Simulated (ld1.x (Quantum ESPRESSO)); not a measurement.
Configuration tests for uranium (TM)

ld1.x (Quantum ESPRESSO) 7.5 input, shortened:

```
&input
   title='U', zed=92., rel=2, dft='PBESOL', iswitch=3,
   config='[Rn] 5f3 6d1 7s2 7p0', rel_dist='average'
 /
 &inputp
   pseudotype=2, tm=.true., lloc=0,
   nlcc=.false.
 /
4
6P  2  1   6.00   0.00  2.80  2.80  0.0
5D  3  2  10.00   0.00  1.20  1.20  0.0
5F  4  3   3.00   0.00  1.55  1.55  0.0
6S  1  0   2.00   0.00  1.40  1.40  0.0
 &test
   configts(1)='5d10 5f3 6s2 6p6 6d1 7s2 7p0'
 /
```

Open shells are filled in proportion to 2j + 1 (rel_dist='average').

Occupied shells without a wave of their own: 6d, 7s. They enter only through the test configuration that unscreens the potential.

Energies are relative to the spin-unpolarised reference configuration 5d10 5f3 6s2 6p6 6d1 7s2 7p0; without spin polarisation the order of configurations can differ from experiment. Not all tests gave a result: 1 of 7 tests not solved or not reliable. Left out of the table: 5d10 5f4 6s2 6p6 6d0 7s2 7p0 (pseudo-atom not self-consistent, printed error -5806 eV).

```csv
valence configuration,charge,ΔE all-electron (eV),error AE − PS (meV)
5d10 5f3 6s2 6p6 6d1 7s1 7p0,+1,6.754,-71
5d10 5f2 6s2 6p6 6d1 7s2 7p0,+1,8.325,+119
5d10 5f3 6s2 6p6 6d1 7s1.5 7p0,+0.5,2.744,-36
5d10 5f3 6s2 6p6 6d1 7s1 7p1,0,3.166,-40
```

What are ΔE and the potential's error for 5d10 5f3 6s2 6p6 6d1 7s0 7p0?

ΔE = 18.789 eV all-electron; the error (AE − PS) is -163 meV.

What are ΔE and the potential's error for 5d10 5f3 6s2 6p6 6d0 7s0 7p0?

ΔE = 36.873 eV all-electron; the error (AE − PS) is +1039 meV.

Levels in the configuration 5d10 5f3 6s2 6p6 6d1 7s0 7p0:

```json
{"level": "5d j=3/2", "all-electron (eV)": "-116.275", "pseudo (eV)": "-116.281"}
{"level": "5d j=5/2", "all-electron (eV)": "-108.205", "pseudo (eV)": "-108.210"}
{"level": "5f j=5/2", "all-electron (eV)": "-16.684", "pseudo (eV)": "-16.658"}
{"level": "5f j=7/2", "all-electron (eV)": "-15.834", "pseudo (eV)": "-15.808"}
{"level": "6s j=1/2", "all-electron (eV)": "-60.725", "pseudo (eV)": "-60.690"}
{"level": "6p j=1/2", "all-electron (eV)": "-43.003", "pseudo (eV)": "-42.958"}
{"level": "6p j=3/2", "all-electron (eV)": "-34.033", "pseudo (eV)": "-33.977"}
{"level": "6d j=3/2", "all-electron (eV)": "-14.558", "pseudo (eV)": "-13.452"}
{"level": "6d j=5/2", "all-electron (eV)": "-13.865", "pseudo (eV)": "-12.999"}
```

ld1.x printed “convergence not achieved” for 6 of the counted tests; their residual had stalled under 1e-8, short of the target of 1e-14. The 6d, 7s levels have no wave, so the channel is fitted at the deeper level alone: the likely source of the large errors.

An occupied level of the Bessel-basis test differs from the generator's by 1.26 Ry, so cutoffs and ghosts were not judged. The potential misses its own reference levels by up to 0.7 eV.

Run time: the run behind this needed 12 s of wall time on one thread (processor not recorded).
